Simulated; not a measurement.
Consider the ligand exchange at the Si–O bond: `N[Si]1(O)CO1` + HCl → `N[Si]1(Cl)CO1` + H₂O.

Gas-phase electronic energies from the program, PBE0-D4/def2-TZVP geometries. CBS: MP2 limit from def2 TZ/QZ plus the TZ coupled-cluster correction, frozen cores. This one scheme is used for every species. Functionals use def2-TZVPP. Each species was taken in one conformer, which may not be the lowest.

```csv
species,PBE energy (Eh)
`N[Si]1(O)CO1`,-535.57813
HCl,-460.62738
`N[Si]1(Cl)CO1`,-919.82445
H₂O,-76.38007
```

Problem. Work out ΔE.

Solution. ΔE = (-919.82445) + (-76.38007) − (-535.57813) − (-460.62738) = 0.00099 Eh = +2.6 kJ/mol. CCSD(T)/CBS gives +6.4 kJ/mol.

Largest T1 diagnostic among the species: 0.012.

In def2-TZVPP, CCSD(T) changes the Hartree–Fock value by −7.0 kJ/mol (the triples alone add −2.1 kJ/mol) and MP2 changes it by −11.5 kJ/mol. The D4 term adds −3.2 kJ/mol with B3LYP and −1.7 kJ/mol with PBE0; it sums over pairs of atoms, weighted by their polarisabilities, and B3LYP, whose exchange is more repulsive, gets the larger term.

B3LYP here is the variant with VWN-RPA as its local correlation; programs differ in this.

Wall-clock times of runs on species here (2 to 10 atoms): PBE0-D4/def2-TZVPP single point (4 runs), 0.2 to 2.2 s each; CCSD(T)/def2-TZVPP single point (4 runs), 0.25 to 77 s each. They ran on 2 to 4 threads of Arm Neoverse V2 or Intel Xeon Platinum 8375C (where recorded). Some hosts were shared with other jobs. The program was a development build.
